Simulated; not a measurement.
The numbers below are computed, except where a source is named.
Kinetic energies: the exact non-interacting value of the Kohn-Sham orbitals and orbital-free approximations, in hartree. Species: Li [He] 2s1; Cd [Kr] 4d10 5s2. Level of theory: non-relativistic Kohn-Sham, exchange-only LDA, spin-polarised, spherical densities, point nucleus (a radial shooting solver on a logarithmic mesh with Libxc functionals). Every spin shell is full or empty, so the densities are truly spherical. Functionals are evaluated on that one density, not self-consistently.

functional           Li       Cd
exact           7.19340  5457.82
Thomas-Fermi     6.4507   5165.6
von Weizsacker   7.0002   2296.4
TF + vW/9        7.2285   5420.7
LC94             7.2129   5461.6
APBEK            7.2096   5464.7
revAPBEK         7.2715   5474.6
Perdew 92        7.2300   5421.2
Pearson          6.8960   5407.1
LKT              11.333   6519.8

Of two timed runs behind this, the shorter needed 0.11 s of wall time and the longer 0.33 s, on one thread (processor not recorded).
